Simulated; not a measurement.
Nudged elastic band run: C2H9BS

The input (input.yaml):

```yaml
crystal:
  periodic: [false, false, false]
  atoms:
    - { symbol: B, position_ang: [-0.032215, -0.443192, -0.237705] }
    - { symbol: H, position_ang: [-0.088374, -0.843319, 0.890551] }
    - { symbol: C, position_ang: [1.393354, -0.247776, -0.892338] }
    - { symbol: H, position_ang: [1.732527, -1.232151, -1.227129] }
    - { symbol: H, position_ang: [1.396437, 0.400237, -1.763861] }
    - { symbol: H, position_ang: [2.142924, 0.102975, -0.188306] }
    - { symbol: C, position_ang: [-1.395277, -0.248732, -1.015099] }
    - { symbol: H, position_ang: [-1.881753, -1.219807, -1.12494] }
    - { symbol: H, position_ang: [-2.088946, 0.361452, -0.439492] }
    - { symbol: H, position_ang: [-1.294468, 0.186927, -2.004419] }
    - { symbol: S, position_ang: [-0.073766, 2.948551, 1.697449] }
    - { symbol: H, position_ang: [1.233048, 3.084671, 1.879885] }
    - { symbol: H, position_ang: [-0.253291, 2.215261, 2.787007] }
basis:
  gaussian: { orbitals: "6-31G*" }
hamiltonian:
  xc: hf
neb:
  order_check: false
  images: 5
  f_tol: 0.05
  max_iterations: 60
  spring: { min: 2.0, max: 10.0 }
  final_atoms:
    - { symbol: B, position_ang: [-0.01247896, 0.90384278, -0.58099533] }
    - { symbol: H, position_ang: [-0.06086406, -1.19222133, 3.23266979] }
    - { symbol: C, position_ang: [1.37827369, 0.18130022, -0.80805806] }
    - { symbol: H, position_ang: [1.28388903, -0.8997222, -0.73735189] }
    - { symbol: H, position_ang: [1.71057667, 0.394488, -1.82587277] }
    - { symbol: H, position_ang: [2.17144167, 0.50113451, -0.13935698] }
    - { symbol: C, position_ang: [-1.36431036, 0.24729902, -1.08030593] }
    - { symbol: H, position_ang: [-1.57975847, -0.62516988, -0.46286767] }
    - { symbol: H, position_ang: [-2.23053182, 0.89932334, -1.04052538] }
    - { symbol: H, position_ang: [-1.26021181, -0.12165614, -2.09889537] }
    - { symbol: S, position_ang: [-0.13572814, 2.52624358, 0.23643167] }
    - { symbol: H, position_ang: [1.13880422, 2.74414163, 0.53712955] }
    - { symbol: H, position_ang: [-0.24890166, -0.49390653, 3.12960137] }
  initial_path:
    images:
      - { positions_ang: [[-0.032215, -0.443192, -0.237705], [-0.088374, -0.843319, 0.890551], [1.393354, -0.247776, -0.892338], [1.732527, -1.232151, -1.227129], [1.396437, 0.400237, -1.763861], [2.142924, 0.102975, -0.188306], [-1.395277, -0.248732, -1.015099], [-1.881753, -1.219807, -1.12494], [-2.088946, 0.361452, -0.439492], [-1.294468, 0.186927, -2.004419], [-0.073766, 2.948551, 1.697449], [1.233048, 3.084671, 1.879885], [-0.253291, 2.215261, 2.787007]] }
      - { positions_ang: [[-0.02182132, -0.29457634, -0.15598424], [-0.06665313, -0.55031366, 1.10934835], [1.39421611, -0.16895978, -0.8523538], [1.73169679, -1.17482684, -1.12319194], [1.35513144, 0.42524797, -1.7633519], [2.14723827, 0.24902084, -0.18596982], [-1.38850694, -0.17171869, -0.94745458], [-1.9000215, -1.12798612, -0.94032351], [-2.05438061, 0.52995734, -0.47114226], [-1.2488746, 0.12800667, -1.96971193], [-0.02148289, 2.66343886, 1.34984267], [1.02767599, 2.77683407, 1.90225388], [-0.16401761, 1.78097269, 2.40964209]] }
      - { positions_ang: [[-0.01142765, -0.14596068, -0.07426347], [-0.04493226, -0.25730832, 1.3281457], [1.39507822, -0.09014356, -0.8123696], [1.73086658, -1.11750269, -1.01925489], [1.31382588, 0.45025893, -1.7628428], [2.15155254, 0.39506668, -0.18363364], [-1.38173688, -0.09470539, -0.87981015], [-1.91829, -1.03616525, -0.75570702], [-2.01981522, 0.69846268, -0.50279252], [-1.2032812, 0.06908634, -1.93500486], [0.03080022, 2.37832671, 1.00223633], [0.82230397, 2.46899715, 1.92462275], [-0.07474422, 1.34668439, 2.03227717]] }
      - { positions_ang: [[-0.00103397, 0.00265498, 0.00745729], [-0.02321138, 0.03569702, 1.54694305], [1.39594034, -0.01132734, -0.7723854], [1.73003637, -1.06017853, -0.91531783], [1.27252032, 0.4752699, -1.7623337], [2.15586682, 0.54111252, -0.18129746], [-1.37496682, -0.01769208, -0.81216573], [-1.93655849, -0.94434437, -0.57109053], [-1.98524983, 0.86696802, -0.53444277], [-1.1576878, 0.01016601, -1.90029779], [0.08308333, 2.09321457, 0.65463], [0.61693196, 2.16116022, 1.94699163], [0.01452916, 0.91239608, 1.65491226]] }
      - { positions_ang: [[-0.00484897, 0.30305091, -0.18869358], [-0.03576227, -0.3736091, 2.10885196], [1.39005146, 0.05288184, -0.78427629], [1.58132059, -1.00669309, -0.85599585], [1.41853911, 0.4483426, -1.78351339], [2.16105843, 0.52778652, -0.1673173], [-1.37141466, 0.07063829, -0.9015458], [-1.81762515, -0.83795287, -0.53501625], [-2.0670105, 0.87775313, -0.70313698], [-1.19186247, -0.03377471, -1.96649698], [0.01014618, 2.23755757, 0.51523056], [0.79088938, 2.35548736, 1.4770376], [-0.07328111, 0.44362854, 2.1464753]] }
      - { positions_ang: [[-0.00866397, 0.60344685, -0.38484446], [-0.04831317, -0.78291521, 2.67076087], [1.38416257, 0.11709103, -0.79616718], [1.43260481, -0.95320764, -0.79667387], [1.56455789, 0.4214153, -1.80469308], [2.16625005, 0.51446051, -0.15333714], [-1.36786251, 0.15896865, -0.99092586], [-1.69869181, -0.73156138, -0.49894196], [-2.14877116, 0.88853824, -0.87183118], [-1.22603714, -0.07771542, -2.03269617], [-0.06279098, 2.38190058, 0.37583111], [0.9648468, 2.54981449, 1.00708358], [-0.16109139, -0.02513899, 2.63803833]] }
      - { positions_ang: [[-0.01247896, 0.90384278, -0.58099533], [-0.06086406, -1.19222133, 3.23266979], [1.37827369, 0.18130022, -0.80805806], [1.28388903, -0.8997222, -0.73735189], [1.71057667, 0.394488, -1.82587277], [2.17144167, 0.50113451, -0.13935698], [-1.36431036, 0.24729902, -1.08030593], [-1.57975847, -0.62516988, -0.46286767], [-2.23053182, 0.89932334, -1.04052538], [-1.26021181, -0.12165614, -2.09889537], [-0.13572814, 2.52624358, 0.23643167], [1.13880422, 2.74414163, 0.53712955], [-0.24890166, -0.49390653, 3.12960137]] }
```

Run as:

```bash
$ dft run input.yaml --threads 1 --pin off --max-ram 2048MiB --backend cpu --events-out ev --progress --plain --runs-dir out
```

Output, in part (warnings, iteration lines, the closing report on the highest movable image, with atoms numbered from 0):

```
NEB end point (image 0): max|allowed force component| = 1.873e-2 eV/Å (the criterion of neb.relax_end_points is 1.000e-2)
NEB end point (image 6): max|allowed force component| = 2.540e-2 eV/Å (the criterion of neb.relax_end_points is 1.000e-2)
NEB iter   1: max|band force component| = 5.244e0 eV/Å  barrier→ = 4.7494 eV  barrier← = 5.2409 eV  Δτ_max = 0.2000 Å  (237 SCF iters)
NEB iter   2: max|band force component| = 4.125e0 eV/Å  barrier→ = 2.7521 eV  barrier← = 3.2436 eV  Δτ_max = 0.2000 Å  (152 SCF iters)
NEB iter   3: max|band force component| = 1.671e0 eV/Å  barrier→ = 1.9874 eV  barrier← = 2.4789 eV  Δτ_max = 0.2000 Å  (150 SCF iters)
NEB iter   4: max|band force component| = 8.962e-1 eV/Å  barrier→ = 1.6986 eV  barrier← = 2.1901 eV  Δτ_max = 0.2000 Å  (152 SCF iters)
NEB iter   5: max|band force component| = 9.392e-1 eV/Å  barrier→ = 1.7350 eV  barrier← = 2.2265 eV  CI = image 3  Δτ_max = 0.1993 Å  (149 SCF iters)
NEB iter   6: max|band force component| = 8.026e-1 eV/Å  barrier→ = 1.7540 eV  barrier← = 2.2455 eV  CI = image 3  Δτ_max = 0.1527 Å  (149 SCF iters)
NEB iter   7: max|band force component| = 3.478e-1 eV/Å  barrier→ = 1.7464 eV  barrier← = 2.2379 eV  CI = image 3  Δτ_max = 0.0752 Å  (154 SCF iters)
NEB iter   8: max|band force component| = 1.710e-1 eV/Å  barrier→ = 1.7360 eV  barrier← = 2.2275 eV  CI = image 3  Δτ_max = 0.0704 Å  (153 SCF iters)
NEB iter   9: max|band force component| = 1.252e-1 eV/Å  barrier→ = 1.7297 eV  barrier← = 2.2212 eV  CI = image 3  Δτ_max = 0.0350 Å  (152 SCF iters)
NEB iter  10: max|band force component| = 7.771e-2 eV/Å  barrier→ = 1.7284 eV  barrier← = 2.2199 eV  CI = image 3  Δτ_max = 0.0355 Å  (142 SCF iters)
NEB iter  11: max|band force component| = 4.327e-2 eV/Å  barrier→ = 1.7275 eV  barrier← = 2.2190 eV  CI = image 3  Δτ_max = 0.0000 Å  (324 SCF iters)
Total energy: -13689.97435109 eV, -503.0972780046 hartree
Atom 0 at    -0.035453     0.277127     0.054919 Å, force     0.007928    -0.018716    -0.004356 eV/Å
Atom 1 at    -0.120971    -0.279945     1.226676 Å, force    -0.001144     0.001410    -0.001445 eV/Å
Atom 2 at     1.411859    -0.007663    -0.546956 Å, force     0.009660    -0.010601     0.009734 eV/Å
Atom 3 at     1.492373    -1.055824    -0.829106 Å, force     0.000084     0.005882    -0.001929 eV/Å
Atom 4 at     1.581746     0.581264    -1.444512 Å, force    -0.007868     0.008969    -0.004593 eV/Å
Atom 5 at     2.225644     0.200728     0.142346 Å, force     0.005856     0.001580    -0.000895 eV/Å
Atom 6 at    -1.399934     0.022194    -0.728856 Å, force    -0.005335    -0.007887     0.009385 eV/Å
Atom 7 at    -1.493982    -1.033677    -0.973454 Å, force    -0.004396     0.000137    -0.005930 eV/Å
Atom 8 at    -2.288624     0.304261    -0.170762 Å, force    -0.003873    -0.001451     0.001209 eV/Å
Atom 9 at    -1.412197     0.575549    -1.664024 Å, force     0.000695     0.004991    -0.004373 eV/Å
Atom 10 at    -0.150616     2.271914     0.818194 Å, force     0.007403     0.010861    -0.007009 eV/Å
Atom 11 at     1.134510     2.459446     1.091027 Å, force     0.004487     0.002791     0.004069 eV/Å
Atom 12 at    -0.154157     0.749723     1.386112 Å, force    -0.013497     0.002034     0.006133 eV/Å
Dipole moment:     0.193120    -0.155989     0.139029 e Å
```

It converged. Another band between the same ends (5 images) ends at a top of the same energy, where a vibrational analysis finds 1 clearly imaginary mode. The orbitals stay closed-shell, which can raise the energy where a bond breaks towards radicals; this wasn't checked here.

Final band (atoms are numbered from 1 in the order of the input):

```json
{"image": "0", "path coordinate (Å)": "0.00", "energy (kcal/mol)": "0.0", "B1–H2 (Å)": "1.20", "S11–H13 (Å)": "1.33", "B1–S11 (Å)": "3.91"}
{"image": "1", "path coordinate (Å)": "1.86", "energy (kcal/mol)": "3.2", "B1–H2 (Å)": "1.20", "S11–H13 (Å)": "1.33", "B1–S11 (Å)": "3.13"}
{"image": "2", "path coordinate (Å)": "2.69", "energy (kcal/mol)": "19.5", "B1–H2 (Å)": "1.21", "S11–H13 (Å)": "1.36", "B1–S11 (Å)": "2.49"}
{"image": "3", "path coordinate (Å)": "3.18", "energy (kcal/mol)": "39.8", "B1–H2 (Å)": "1.30", "S11–H13 (Å)": "1.62", "B1–S11 (Å)": "2.14"}
{"image": "4", "path coordinate (Å)": "3.70", "energy (kcal/mol)": "18.7", "B1–H2 (Å)": "1.65", "S11–H13 (Å)": "2.11", "B1–S11 (Å)": "1.94"}
{"image": "5", "path coordinate (Å)": "4.61", "energy (kcal/mol)": "-5.2", "B1–H2 (Å)": "2.45", "S11–H13 (Å)": "2.73", "B1–S11 (Å)": "1.84"}
{"image": "6", "path coordinate (Å)": "7.21", "energy (kcal/mol)": "-11.3", "B1–H2 (Å)": "4.35", "S11–H13 (Å)": "4.18", "B1–S11 (Å)": "1.82"}
```

The run took 110 s on 1 thread of Arm Neoverse V1, with other jobs on the host, peak memory 0.16 GiB.
